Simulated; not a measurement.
CH6N2Si (SMILES C#N.[SiH3]N), singlet: a trajectory.

in.yaml

```yaml
crystal:
  periodic: [false, false, false]
  atoms:
    - {symbol: C, position_ang: [0.193792, 0.038919, -2.544364]}
    - {symbol: N, position_ang: [0.190140, -1.019382, -2.106688]}
    - {symbol: H, position_ang: [0.196611, 1.028645, -2.948500]}
    - {symbol: Si, position_ang: [0.103256, 0.611755, 1.135987]}
    - {symbol: N, position_ang: [-0.224392, -1.070679, 1.106635]}
    - {symbol: H, position_ang: [-0.084791, 1.088519, 2.531202]}
    - {symbol: H, position_ang: [1.505004, 0.848436, 0.699804]}
    - {symbol: H, position_ang: [-0.757862, 1.468486, 0.258488]}
    - {symbol: H, position_ang: [-0.117604, -1.566318, 0.233498]}
    - {symbol: H, position_ang: [-1.004255, -1.428482, 1.633838]}
basis:
  gaussian: {orbitals: def2-SVP}
hamiltonian: {xc: pbe0, dispersion: d4}
md: {n_steps: 40, timestep: 0.75, temperature: 1000, ensemble: nvt_langevin, seed: 208, friction: 0.002, initial_velocities: maxwell_boltzmann}
```

Run by:

```bash
dft run in.yaml --threads 4 --pin off --events-out ev --progress --plain --max-ram 9574MiB
```

Output of the program:

```
Functional definition: PBE0
  name "PBE0"
  cite "Adamo & Barone, J. Chem. Phys. 110, 6158 (1999) doi:10.1063/1.478522"
  cite "Perdew, Burke & Ernzerhof, Phys. Rev. Lett. 77, 3865 (1996) doi:10.1103/PhysRevLett.77.3865"
  parent pbe
  parameter a = 0.25
  parameter kappa = 0.804
  parameter beta = 0.06672455060314922
  exchange = (1 - a)*pbe_x(kappa = kappa, mu = beta*pi^2/3) + a*exact_x
  correlation = pbe_c(beta = beta)
986 factors; integrals over basis functions are off by at most 5.4e-4 eV
mean field evaluation 1: about -11970.9980 eV, gradient 5.7e1 eV
mean field evaluation 2: about -11960.9739 eV, gradient 8.6e1 eV
mean field evaluation 4: about -11977.6182 eV, gradient 7.1e0 eV
mean field evaluation 8: about -11977.7567 eV, gradient 6.4e-2 eV
mean field -11977.75675647 eV, -440.1744419853 hartree, gradient 6.6e-5 eV, S^2 0.000000; 0 other end points of the search recorded, 0 dependent functions left out
the calculation of the forces begins
reference -11977.75678293 eV, -440.1744429577 hartree; 20, 20 occupied and 70, 70 virtual orbitals, 986 factors
md step     0: t =     0.00 fs  T =   900.0 K  F+E_penalty+E_count = -11977.88970727 eV  E_kin = 1.163340 eV  (24 SCF iters)
md step     1: t =     0.75 fs  T =   832.6 K  F+E_penalty+E_count = -11977.81733432 eV  E_kin = 1.076177 eV  (29 SCF iters, 3 dispersion substeps)
md step     2: t =     1.50 fs  T =   712.7 K  F+E_penalty+E_count = -11977.65184526 eV  E_kin = 0.921268 eV  (29 SCF iters, 3 dispersion substeps)
md step     3: t =     2.25 fs  T =   579.3 K  F+E_penalty+E_count = -11977.48927063 eV  E_kin = 0.748838 eV  (29 SCF iters, 3 dispersion substeps)
md step     4: t =     3.00 fs  T =   486.8 K  F+E_penalty+E_count = -11977.39450142 eV  E_kin = 0.629291 eV  (30 SCF iters, 3 dispersion substeps)
md step     5: t =     3.75 fs  T =   448.8 K  F+E_penalty+E_count = -11977.38171864 eV  E_kin = 0.580102 eV  (30 SCF iters, 3 dispersion substeps)
md step     6: t =     4.50 fs  T =   481.3 K  F+E_penalty+E_count = -11977.41503796 eV  E_kin = 0.622158 eV  (31 SCF iters, 3 dispersion substeps)
md step     7: t =     5.25 fs  T =   515.6 K  F+E_penalty+E_count = -11977.44293977 eV  E_kin = 0.666480 eV  (30 SCF iters, 3 dispersion substeps)
md step     8: t =     6.00 fs  T =   534.5 K  F+E_penalty+E_count = -11977.43909609 eV  E_kin = 0.690947 eV  (30 SCF iters, 3 dispersion substeps)
md step     9: t =     6.75 fs  T =   514.6 K  F+E_penalty+E_count = -11977.41069313 eV  E_kin = 0.665112 eV  (30 SCF iters, 3 dispersion substeps)
md step    10: t =     7.50 fs  T =   506.5 K  F+E_penalty+E_count = -11977.38994326 eV  E_kin = 0.654651 eV  (30 SCF iters, 3 dispersion substeps)
md step    11: t =     8.25 fs  T =   529.3 K  F+E_penalty+E_count = -11977.38808928 eV  E_kin = 0.684211 eV  (31 SCF iters, 3 dispersion substeps)
md step    12: t =     9.00 fs  T =   519.0 K  F+E_penalty+E_count = -11977.37517558 eV  E_kin = 0.670834 eV  (30 SCF iters, 3 dispersion substeps)
md step    13: t =     9.75 fs  T =   484.2 K  F+E_penalty+E_count = -11977.31460320 eV  E_kin = 0.625850 eV  (30 SCF iters, 3 dispersion substeps)
md step    14: t =    10.50 fs  T =   415.6 K  F+E_penalty+E_count = -11977.21930828 eV  E_kin = 0.537151 eV  (30 SCF iters, 3 dispersion substeps)
md step    15: t =    11.25 fs  T =   403.7 K  F+E_penalty+E_count = -11977.15495297 eV  E_kin = 0.521828 eV  (31 SCF iters, 3 dispersion substeps)
md step    16: t =    12.00 fs  T =   439.8 K  F+E_penalty+E_count = -11977.17151441 eV  E_kin = 0.568527 eV  (27 SCF iters, 3 dispersion substeps)
md step    17: t =    12.75 fs  T =   527.9 K  F+E_penalty+E_count = -11977.27042157 eV  E_kin = 0.682414 eV  (29 SCF iters, 3 dispersion substeps)
md step    18: t =    13.50 fs  T =   631.9 K  F+E_penalty+E_count = -11977.40642288 eV  E_kin = 0.816760 eV  (30 SCF iters, 3 dispersion substeps)
md step    19: t =    14.25 fs  T =   726.9 K  F+E_penalty+E_count = -11977.52487097 eV  E_kin = 0.939643 eV  (30 SCF iters, 3 dispersion substeps)
md step    20: t =    15.00 fs  T =   737.9 K  F+E_penalty+E_count = -11977.57027749 eV  E_kin = 0.953798 eV  (30 SCF iters, 3 dispersion substeps)
md step    21: t =    15.75 fs  T =   716.6 K  F+E_penalty+E_count = -11977.53197803 eV  E_kin = 0.926339 eV  (30 SCF iters, 3 dispersion substeps)
md step    22: t =    16.50 fs  T =   660.1 K  F+E_penalty+E_count = -11977.45631619 eV  E_kin = 0.853186 eV  (30 SCF iters, 3 dispersion substeps)
md step    23: t =    17.25 fs  T =   634.9 K  F+E_penalty+E_count = -11977.41036695 eV  E_kin = 0.820691 eV  (30 SCF iters, 3 dispersion substeps)
md step    24: t =    18.00 fs  T =   627.7 K  F+E_penalty+E_count = -11977.40947428 eV  E_kin = 0.811409 eV  (30 SCF iters, 3 dispersion substeps)
md step    25: t =    18.75 fs  T =   641.3 K  F+E_penalty+E_count = -11977.42812146 eV  E_kin = 0.828934 eV  (30 SCF iters, 3 dispersion substeps)
md step    26: t =    19.50 fs  T =   646.5 K  F+E_penalty+E_count = -11977.44224209 eV  E_kin = 0.835723 eV  (30 SCF iters, 3 dispersion substeps)
md step    27: t =    20.25 fs  T =   658.2 K  F+E_penalty+E_count = -11977.46356284 eV  E_kin = 0.850790 eV  (30 SCF iters, 3 dispersion substeps)
md step    28: t =    21.00 fs  T =   714.1 K  F+E_penalty+E_count = -11977.50045890 eV  E_kin = 0.923031 eV  (30 SCF iters, 3 dispersion substeps)
md step    29: t =    21.75 fs  T =   711.4 K  F+E_penalty+E_count = -11977.53145519 eV  E_kin = 0.919511 eV  (30 SCF iters, 3 dispersion substeps)
md step    30: t =    22.50 fs  T =   708.8 K  F+E_penalty+E_count = -11977.53239410 eV  E_kin = 0.916225 eV  (30 SCF iters, 3 dispersion substeps)
md step    31: t =    23.25 fs  T =   678.0 K  F+E_penalty+E_count = -11977.49682632 eV  E_kin = 0.876436 eV  (30 SCF iters, 3 dispersion substeps)
md step    32: t =    24.00 fs  T =   637.8 K  F+E_penalty+E_count = -11977.42796058 eV  E_kin = 0.824445 eV  (30 SCF iters, 3 dispersion substeps)
md step    33: t =    24.75 fs  T =   554.5 K  F+E_penalty+E_count = -11977.32094677 eV  E_kin = 0.716697 eV  (30 SCF iters, 3 dispersion substeps)
md step    34: t =    25.50 fs  T =   460.0 K  F+E_penalty+E_count = -11977.19772949 eV  E_kin = 0.594625 eV  (30 SCF iters, 3 dispersion substeps)
md step    35: t =    26.25 fs  T =   386.2 K  F+E_penalty+E_count = -11977.11004489 eV  E_kin = 0.499246 eV  (26 SCF iters, 3 dispersion substeps)
md step    36: t =    27.00 fs  T =   379.2 K  F+E_penalty+E_count = -11977.10623010 eV  E_kin = 0.490202 eV  (29 SCF iters, 3 dispersion substeps)
md step    37: t =    27.75 fs  T =   447.1 K  F+E_penalty+E_count = -11977.18062876 eV  E_kin = 0.577896 eV  (30 SCF iters, 3 dispersion substeps)
md step    38: t =    28.50 fs  T =   505.8 K  F+E_penalty+E_count = -11977.27694086 eV  E_kin = 0.653768 eV  (30 SCF iters, 3 dispersion substeps)
md step    39: t =    29.25 fs  T =   581.1 K  F+E_penalty+E_count = -11977.37066776 eV  E_kin = 0.751069 eV  (30 SCF iters, 3 dispersion substeps)
md step    40: t =    30.00 fs  T =   672.8 K  F+E_penalty+E_count = -11977.46166716 eV  E_kin = 0.869636 eV  (26 SCF iters, 3 dispersion substeps)
Total energy: -11977.46169387 eV, -440.1635986348 hartree
Atom 0 at     0.487732    -0.041536    -2.459493 Å, force     1.269662     2.943425    -0.427741 eV/Å
Atom 1 at     0.202270    -1.030730    -1.967192 Å, force    -0.586532    -1.657929     0.266071 eV/Å
Atom 2 at     0.879288     0.977413    -2.709043 Å, force    -0.639821    -1.286972    -0.037363 eV/Å
Atom 3 at     0.035239     0.682963     1.113287 Å, force     0.554215    -1.816620    -1.066698 eV/Å
Atom 4 at    -0.513283    -0.967516     0.842793 Å, force    -0.647660     0.961543     3.257688 eV/Å
Atom 5 at    -0.183698     0.979742     2.539973 Å, force     0.098963     0.127602     0.297949 eV/Å
Atom 6 at     1.466226     0.999867     0.588707 Å, force    -0.612800    -0.423048     0.639016 eV/Å
Atom 7 at    -0.738947     1.547360     0.263717 Å, force    -0.728383     1.137711    -0.477972 eV/Å
Atom 8 at    -0.475238    -1.548084     0.063586 Å, force     0.485140    -0.733823    -2.044729 eV/Å
Atom 9 at    -1.172472    -1.411604     1.512774 Å, force     0.807217     0.748111    -0.406221 eV/Å
Dipole moment:     0.048411     0.300513    -0.238978 e Å

[the SCF lines of later steps are left out]
```

The lines “mean field evaluation” count trial sets of orbitals through the whole run, from several starts and some on an approximate energy, so they need not fall steadily or lie above the final value.

Hardware: 4 CPU threads of an Arm Neoverse V1, shared host. Wall time about 38 s.
